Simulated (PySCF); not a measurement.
InAt: from constants to spectrum

RHF-CCSD(T) constants of InAt, ¹Σ⁺ (singlet), closed shell (In def2-SVP with ECP28, At def2-SVP with ECP60; scalar-relativistic core potentials (PySCF 2.14); masses 114.9039 and 209.9871 u):

| Quantity | Value |
| --- | --- |
| ωe | 154.9 cm⁻¹ |
| ωexe | 0.255 cm⁻¹ |
| Be | 0.02724 cm⁻¹ |
| αe | 6.53e-05 cm⁻¹ |
| De to In + At | 3.15 eV |

Problem. What force constant and bond length do these constants imply?

Solution. Reduced mass μred = 74.266 u; k = 5.8918×10⁻⁷·μred·ωe² (u, cm⁻¹, mdyn/Å) = 1.05 mdyn/Å; Re = √(16.8576/(μred·Be)) (u, cm⁻¹, Å) = 2.887 Å.

Problem. Estimate the centrifugal constant D from the Kratzer relation and find the Dunham coefficient a1.

Solution. D = 4Be³/ωe² = 3.37e-09 cm⁻¹; a1 = −1 − αeωe/(6Be²) = -3.27.

Correlated steps freeze 8 core orbitals. Correlated levels converge slowly with the basis: in double zeta they bind strong bonds too weakly, by up to about 1 eV, and carry superposition errors of some tenths. Spin–orbit coupling is left out, which matters for elements this heavy, above all for dissociation energies. Where the molecule has an RHF reference, its open-shell atoms are computed with UHF.
